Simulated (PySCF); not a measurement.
# In(NCMe)2H3: computed shieldings and shifts

In(NCMe)2H3, C4H9InN2, point group C1.

Cartesian coordinates in Å; atom numbers follow the order of the lines, from 1:
```xyz
16

In    0.0176    0.0048    0.0063
N     0.0032   -0.0013    2.6378
C    -0.0011   -0.0076    3.7916
C    -0.0076   -0.0145    5.2418
H    -1.0413   -0.0652    5.6131
H     0.4639    0.9016    5.6248
H     0.5483   -0.8855    5.6168
N     0.0262    0.0034   -2.6283
C     0.0068    0.0011   -3.7819
C    -0.0203   -0.0005   -5.2320
H    -1.0573    0.0769   -5.5885
H     0.4201   -0.9314   -5.6164
H     0.5541    0.8525   -5.6204
H     1.7592    0.0353    0.0171
H    -0.8801    1.4982    0.0011
H    -0.8321   -1.5163   -0.0008
```

GIAO calculations in PySCF 2.14 on the PBE0-D3(BJ)/def2-SVP structure: isolated species, scalar relativity only through the core potential, equivalent atoms averaged; basis pcSseg-1 (def2-TZVP on In).

Q: Give the isotropic shieldings (ppm) with KT2, PBE0.

A: 
| atoms | environment | KT2 | PBE0 |
| --- | --- | --- | --- |
| N2/N8 | nitrogen bonded to C, In | 4.4 | -15.5 |
| C3/C9 | carbon bonded to C, N | 74.5 | 64.0 |
| C4/C10 | carbon bonded to C, 3 H | 181.4 | 183.0 |
| H14/H15/H16 | hydrogen on a In bonded to 2 N | 26.32 | 26.65 |
| H5/H6/H7/H11/H12/H13 | hydrogen on a carbon bonded to C | 29.29 | 29.40 |
| HOMO–LUMO gap (eV) | – | 4.78 | 6.92 |

Q: And the chemical shifts, against references computed in the same way?

A: 
```
               atoms  nucleus, reference    KT2   PBE0
               N2/N8            15N, NH3  260.0  281.2
               C3/C9            13C, TMS  108.7  120.4
              C4/C10            13C, TMS    1.8    1.4
         H14/H15/H16             1H, TMS   4.85   4.62
H5/H6/H7/H11/H12/H13             1H, TMS   1.89   1.87
```

Q: Which part of the shielding of N2/N8 depends on the functional?

A: Diamagnetic: KT2 339, PBE0 340 ppm; paramagnetic: KT2 -335, PBE0 -355 ppm. The diamagnetic part, set mainly by inner electrons, hardly moves; the paramagnetic part goes with low-lying magnetically allowed excitations and carries the spread.

In is described by an effective core potential, so it has no shielding of its own here; spin–orbit effects on the atoms bonded to it, which can be large, are absent, and the values of these neighbours are rough. Experimental scales use liquid or dissolved standards, which lie at an offset from isolated NH3 (liquid NH3: subtract about 20 ppm). Unscaled 15N shifts of sp2 nitrogen come out 20 to 40 ppm too high even then.

Wall times with 16 atoms in the input: PBE0/pcSseg-1 In:def2-TZVP NMR shielding, 84 s; KT2/pcSseg-1 In:def2-TZVP NMR shielding, 97 s. They ran on one thread of AMD EPYC. The times give a sense of scale, and aren't a controlled comparison. The hosts were shared, so the times are rough.
